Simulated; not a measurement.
Problem. All-electron atom: the americium ion Am62+ in [Ar] 3d10 4s1.5 4p3 5p0.5 (fractional occupations, a model configuration). Method: scalar-relativistic Kohn-Sham, exchange-only PBE, spin-polarised, spherical densities, point nucleus; open shells are filled with parallel spins first (spin-orbit coupling, left out, can overturn this in heavy ions); computed with a radial shooting solver on a logarithmic mesh with Libxc functionals. Some entries of the table are withheld. Estimate them.

orbital  occ.  eigenvalue (Ry)  <r^2> (bohr^2)
1s up       1        -9517.894       0.0002380
1s down     1        -9517.444       0.0002380
2s up       1        -2026.534        0.003531
2s down     1        -2026.279        0.003531
2p up       3        -1712.452        0.003215
2p down     3        -1712.097        0.003215
3s up       1        -711.0114         0.02198
3s down     1        -710.6009         0.02196
3p up       3        -623.5048         0.02360
3p down     3        -623.0427         0.02357
3d up       5        -554.9345         0.01941
3d down     5        -554.5128         0.01938
4s up       1        -347.4519         0.08465
4s down   0.5        -345.4848         0.08461
4p up       3        -314.6652         0.09346
4p down     0        -312.6902         0.09354
4d up       0        -287.3262         0.09169
4d down     0        -285.4522         0.09168
4f up       0              (1)         0.07432
4f down     0              (2)         0.07391
5s up       0        -205.1114             (3)
5s down     0        -203.9338             (4)
5p up     0.5        -189.6666          0.2601
5p down     0        -188.4913          0.2603
6p up       0        -126.9061          0.5834

Solution. 
(1) 4f up eigenvalue (Ry): -265.1506
(2) 4f down eigenvalue (Ry): -263.6387
(3) 5s up <r^2> (bohr^2): 0.2359
(4) 5s down <r^2> (bohr^2): 0.2362

Timing: the run behind this took 0.28 s of wall time on one thread of Arm Neoverse N1. The host was shared with other jobs.
